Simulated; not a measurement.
Pa60+, configuration [Ar] 3d10 4s2 5d1 (not the ground configuration). Calculated with a radial shooting solver on a logarithmic mesh with Libxc functionals: scalar-relativistic Kohn-Sham, LDA (Slater exchange, Perdew-Wang correlation), spin-unpolarised, spherical densities, finite nucleus; Fermi nuclear charge, rms radius 5.6995 fm.

Radial electron density D(r) = 4 pi r^2 rho(r):

r (bohr),D(r) (e/bohr)
0.0009127,18.43
0.001037,21.84
0.001179,25.78
0.00134,30.32
0.001511,35.17
0.001717,41.01
0.001952,47.57
0.002218,54.84
0.002521,62.79
0.002842,70.79
0.00323,79.77
0.003672,89.02
0.004173,98.25
0.004705,106.6
0.005348,114.7
0.006078,121.6
0.006908,126.8
0.007851,129.8
0.008852,130.5
0.01006,129.1
0.01143,125.6
0.013,120.9
0.01477,116.3
0.01665,113.3
0.01893,113.0
0.02151,117.1
0.02445,125.9
0.02779,138.7
0.03133,152.2
0.03561,165.0
0.04047,172.7
0.046,172.4
0.05228,163.8
0.05895,150.7
0.067,136.7
0.07614,128.6
0.08654,129.7
0.09836,138.4
0.1109,147.4
0.126,149.3
0.1433,137.7
0.1628,113.1
0.1851,82.72
0.2086,56.55
0.2371,35.96
0.2695,22.86
0.3063,14.44
0.3454,8.984
0.3925,5.433
0.4461,4.011
0.5071,3.594
0.5763,2.950
0.6498,1.927
0.7385,0.8875
0.8394,0.2839
0.954,0.06109
1.084,0.008506
1.222,0.0008656

D(r) has 3 maxima, at r = 0.00871, 0.0428, 0.121 bohr, and minima at 0.0179, 0.0799 bohr, inside which lie 1.87, 11.00 electrons.

Run time: the run behind this took 0.09 s of wall time on one thread (processor not recorded).
